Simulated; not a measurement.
C₆H₁₁CuN₂⁺, that is Cu(amdMe)(C2H2) with one electron fewer. Total charge 1; doublet. Geometry r2SCAN-D4/def2-SVP, that of the neutral singlet.

Cartesian coordinates in Å:
```
Cu -0.755 1.410 0.328
N 0.976 0.505 0.009
C 2.398 0.637 -0.114
C 0.341 -0.655 -0.150
C 1.058 -1.942 -0.453
N -0.977 -0.531 -0.001
C -1.903 -1.621 -0.107
H 2.961 -0.017 0.585
H 2.692 1.673 0.113
H 2.775 0.413 -1.134
H 1.730 -2.208 0.380
H 1.691 -1.825 -1.348
H 0.363 -2.776 -0.620
H -2.924 -1.247 0.066
H -1.728 -2.424 0.639
H -1.907 -2.102 -1.108
C -2.153 2.689 0.682
C -1.038 3.282 0.687
H -3.232 2.608 0.767
H -0.369 4.132 0.778
```

Q: Estimate the α-spin orbital energies around the gap (eV) with PBE-D4/def2-TZVP, PBE0-D4/def2-TZVP.

A: 
```tsv
orbital	PBE-D4/def2-TZVP	PBE0-D4/def2-TZVP
HOMO−5	-11.73	-13.55
HOMO−4	-11.13	-12.85
HOMO−3	-10.91	-12.44
HOMO−2	-10.81	-12.15
HOMO−1	-10.55	-12.11
HOMO	-10.33	-11.78
LUMO	-6.00	-4.94
LUMO+1	-5.84	-4.79
LUMO+2	-4.71	-3.58
LUMO+3	-3.94	-3.21
LUMO+4	-3.12	-2.23
LUMO+5	-2.81	-1.99
β HOMO	-10.28	-11.73
β LUMO	-9.48	-8.38
```

Wall time of the runs with 20 atoms in the input: PBE-D4/def2-TZVP single point, 13 s; PBE0-D4/def2-TZVP single point, 27 s. They ran on 4 threads of Arm Neoverse V1. Each time covers all that its run computed. The hosts were shared, so the times are rough. The program was a development build.
